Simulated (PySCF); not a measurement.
# Solvent effects on NMR parameters

Mapped SMILES: `[SiH3:1][S:2][GaH2:3]`; H(Xn) means a hydrogen on atom n.

GIAO PBE0/pcSseg-1 in PySCF 2.14.0 with density-fitted response routines on one PBE0-D3(BJ)/def2-SVP conformer, non-relativistic, equivalent nuclei averaged. Solvents enter as an IEF-PCM continuum (acetone with ε = 20.5, acetonitrile with ε = 35.7) around the gas-phase geometry. Shifts are referred to TMS, CS2, GaH4- computed in the same medium.

Gas phase, δ in ppm: Si1 -47.7, S2 -179.6, Ga3 533.3, H(Ga3) 6.16, H(Si1) 4.85. Dipole moment 1.42 D.

Question: How does each δ change in the continuum?

Answer: 
```
 atoms                        environment  Δδ, acetone  Δδ, acetonitrile
   Si1           silicon bonded to S, 3 H         +0.2              +0.2
    S2            sulfur bonded to Ga, Si        -43.4             -44.9
   Ga3                Ga bonded to S, 2 H        -55.6             -57.4
H(Ga3)       hydrogen on a Ga bonded to S        -0.27             -0.28
H(Si1)  hydrogen on a silicon bonded to S        -0.03             -0.03
```

Changes are relative to the gas phase. The dipole moment becomes 2.07 D in acetone, 2.10 D in acetonitrile.

Question: Which nuclei move most (in ppm), and what does the model miss?

Answer: Ga3 (Ga bonded to S, 2 H, -57.4 ppm) in acetonitrile. A continuum only polarises the solute; specific hydrogen bonds, the anisotropy of aromatic solvents and changes of geometry or conformer are outside it.

Run times: 3 timed runs behind this (PBE0/pcSseg-1 NMR shielding; inputs of 8 atoms) took 6.2 to 8 s of wall time each, on one thread of Arm Neoverse V2. The hosts were shared, so the times are rough.
